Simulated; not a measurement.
Input (CAM-B3LYP/def2-TZVPD):

Input:
```yaml
crystal:
  periodic: [false, false, false]
  atoms:
    - {symbol: F, position_ang: [-1.06983530, -0.20220814, 0.03222829]}
    - {symbol: C, position_ang: [-0.02402531, 0.42395307, -0.00257683]}
    - {symbol: F, position_ang: [1.08585217, -0.08042724, -0.03051041]}
basis:
  gaussian:
    orbitals: def2-TZVPD
hamiltonian:
  xc: {name: CAM-B3LYP}
total_charge: 1
magnetization: {spin_polarized: true, initial_magnetization: 1}
output: {forces: true}
```

Output:

```
Functional definition: CAM-B3LYP
integrals: 0.03 GiB planned
568 factors; their error is unknown
integrals: 0.06 GiB planned
160 factors; integrals over basis functions are off by at most 5.7e-5 eV
mean field: 0.41 GiB planned
mean field evaluation 1: about -6451.4337 eV, gradient 5.2e1 eV
mean field evaluation 2: about -6443.3381 eV, gradient 7.5e1 eV
mean field evaluation 4: about -6458.0236 eV, gradient 8.3e-1 eV
mean field evaluation 8: about -6458.0449 eV, gradient 1.8e-1 eV
mean field evaluation 16: about -6458.0450 eV, gradient 8.6e-5 eV
mean field -6458.04504396 eV, -237.3287779453 hartree, gradient 8.3e-5 eV, S^2 0.752687; 0 other end points of the search recorded, 0 dependent functions left out
the calculation of the forces begins
reference -6458.04512314 eV, -237.3287808554 hartree; 12, 11 occupied and 105, 106 virtual orbitals, 568 factors
Total energy: -6458.04512314 eV, -237.3287808554 hartree
Atom 0 at    -1.069835    -0.202208     0.032228 Å, force     0.347520     0.178185    -0.011335 eV/Å
Atom 1 at    -0.024025     0.423953    -0.002577 Å, force     0.017913    -0.316093     0.001921 eV/Å
Atom 2 at     1.085852    -0.080427    -0.030510 Å, force    -0.365433     0.137908     0.009414 eV/Å
Dipole moment:    -0.012482     0.220259    -0.001339 e Å
```
